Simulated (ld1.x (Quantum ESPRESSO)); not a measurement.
# Pseudopotential generation for Am (Z = 95): ultrasoft, PBE, fully relativistic.

ld1.x (Quantum ESPRESSO) 7.5 input, shortened:

```
&input
   title='Am', zed=95., rel=2, dft='PBE', iswitch=3,
   config='[Rn] 5f7 6d0 7s1 7p0', rel_dist='average'
 /
 &inputp
   pseudotype=3, tm=.true., lloc=-1, rcloc=3.15,
   nlcc=.true.,
   which_augfun='PSQ', rmatch_augfun_nc=.true.
 /
8
6S  1  0   2.00   0.00  2.35  2.50  0.0
7S  2  0   1.00   0.00  2.35  2.50  0.0
6P  2  1   6.00   0.00  2.65  3.30  0.0
7P  3  1   0.00   0.00  2.65  3.30  0.0
6D  3  2   0.00   0.00  3.65  4.20  0.0
6D  3  2   0.00  -0.20  3.65  4.20  0.0
5F  4  3   7.00   0.00  1.75  1.85  0.0
5F  4  3   0.00   2.35  1.75  1.85  0.0
 &test
   configts(1)='5f7 6s2 6p6 6d0 7s1 7p0'
 /
```

Open shells are filled in proportion to 2j + 1 (rel_dist='average').

All-electron outer shells of the reference configuration (PBE, scalar-relativistic, ld1.x):

```json
{"shell": "5p", "level (eV)": "-239.00", "outermost node (bohr)": "0.39", "outermost maximum (bohr)": "0.67"}
{"shell": "5d", "level (eV)": "-117.42", "outermost node (bohr)": "0.41", "outermost maximum (bohr)": "0.75"}
{"shell": "6s", "level (eV)": "-57.16", "outermost node (bohr)": "0.73", "outermost maximum (bohr)": "1.26"}
{"shell": "6p", "level (eV)": "-29.20", "outermost node (bohr)": "0.83", "outermost maximum (bohr)": "1.52"}
{"shell": "7s", "level (eV)": "-9.03", "outermost node (bohr)": "1.65", "outermost maximum (bohr)": "3.27"}
{"shell": "5f", "level (eV)": "-8.81", "outermost node (bohr)": "0.41", "outermost maximum (bohr)": "0.96"}
{"shell": "6d", "level (eV)": "-6.73", "outermost node (bohr)": "1.01", "outermost maximum (bohr)": "2.33"}
{"shell": "7p", "level (eV)": "-5.08", "outermost node (bohr)": "2.11", "outermost maximum (bohr)": "4.46"}
```

Results:

| Property | Result |
| --- | --- |
| Configuration tests | test run stopped at test 2 of 7 (negative rho) |
| Lowest eigenvalue of the overlap operator | 0.04 (p3/2 channel) |
| Density cutoff estimated by the generator | 193 Ry |

An occupied level of the Bessel-basis test differs from the generator's by 0.03 Ry, so cutoffs and ghosts were not judged.

Generation and tests took about 3.6 s on one core of a shared server CPU.
